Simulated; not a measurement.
Removal energies from the einsteinium ion Es12+, [Hg] 5f5 6p2, by Delta-SCF beside the eigenvalue of the level emptied. Method: scalar-relativistic Kohn-Sham, PBE, spin-polarised, spherical densities, finite nucleus; Fermi nuclear charge, rms radius of each element as measured or else 0.836 A^(1/3) + 0.57 fm; computed with a radial shooting solver on a logarithmic mesh with Libxc functionals. Open shells are filled with parallel spins first.

| removed from | final configuration | Delta-SCF (eV) | -eigenvalue (eV) |
|---|---|---|---|
| 6p | [Hg] 5f5 6p1 | 207.96 | 199.74 |
| 5f | [Hg] 5f4 6p2 | 215.16 | 203.47 |
| 6s | [Xe] 4f14 5d10 5f5 6s1 6p2 | 249.00 | 239.96 |
| 5d | [Xe] 4f14 5d9 5f5 6s2 6p2 | 348.64 | 335.73 |

Cost: 5 timed runs behind this took 0.4 to 0.41 s of wall time each (median 0.4 s), on one thread (processor not recorded).
